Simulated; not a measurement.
# Worked example: C2H7FSi + AlBr2 → C2H6FSi + AlHBr2

Gas-phase species: C2H7FSi `CC[SiH2]F`, singlet; AlBr2 `[Br][Al][Br]`, doublet; C2H6FSi `[CH2]C[SiH2]F`, doublet; AlHBr2 `[Br][AlH][Br]`, singlet. A radical takes H: the energy is the difference in strength between the C–H bond broken and the Al–H bond made.

Shapes, held fixed at every level: PBE0-D4/def2-TZVP. Flexible molecules stand in one conformer, not always the lowest. Programs: an electronic-structure code. The zero-point and thermal change to 298 K, harmonic and unscaled (PBE0-D4/def2-TZVP), is -17.8 kJ/mol.

At CCSD(T)/def2-TZVPP; 1 Eh = 2625.50 kJ/mol:

```
species   energy (Eh)
C2H7FSi   -469.141404
  AlBr2  -5387.507443
C2H6FSi   -468.473956
 AlHBr2  -5388.143420
```

Work out ΔH(298 K) of the reaction at this level.


1. Products less reactants: (-468.473956) + (-5388.143420) − [(-469.141404) + (-5387.507443)] = 0.031471 Eh = +82.6 kJ/mol.
2. With the thermal change: +82.6 + (-17.8) = +64.8 kJ/mol.

Other levels give +45.1 (HF/def2-TZVPP) to +77.1 kJ/mol (PBE-D4/def2-TZVPP). No measured value is set beside it here. Open shells run unrestricted. Relativity is left out for Br. Outer-core shells of Br are correlated, in sets that cover them unevenly.

Time and hardware: 24 timed runs behind this (inputs of 3 to 11 atoms) took 1.4 s to 7 min of wall time each (median 7 s), on 2 to 4 threads of AMD EPYC 7R13 or Arm Neoverse N1 (where recorded), plus one NVIDIA H100 GPU for 2 of the runs. Some hosts and some GPUs were shared, and the program was a development build.
